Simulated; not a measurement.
Polarisability of the thulium ion Tm8+, [Kr] 4d10 4f11 5s2 5p2, at imaginary frequency. Calculated with a radial shooting solver on a logarithmic mesh with Libxc functionals: scalar-relativistic Kohn-Sham, LDA (Slater exchange, Perdew-Wang correlation), spin-unpolarised, spherical densities, finite nucleus; Fermi nuclear charge, rms radius 5.2256 fm. Response by self-consistent Sternheimer equations with the Hartree and adiabatic LDA kernel, the relativistic mass of each level held fixed and spin-orbit coupling left out.

w (hartree),alpha1(iw) (bohr^3)
0.00266,1.804
0.0143,1.804
0.0360,1.803
0.0697,1.801
0.118,1.796
0.186,1.785
0.280,1.762
0.413,1.717
0.605,1.629
0.892,1.473
1.35,1.221
2.12,0.8871
3.59,0.5433
6.94,0.2610
17.5,0.07414

Static values: alpha1 = 1.804 bohr^3 (0.2673 angstrom^3; uncoupled 3.110). C6 = 5.426, triple-dipole C9 = 6.737 atomic units. One-pole (London) frequency 4 C6 / (3 alpha1^2) = 2.223 hartree, against 4.814 for minus the highest occupied eigenvalue.

Cost: the run behind this took 0.62 s (wall time) on one thread (processor not recorded).
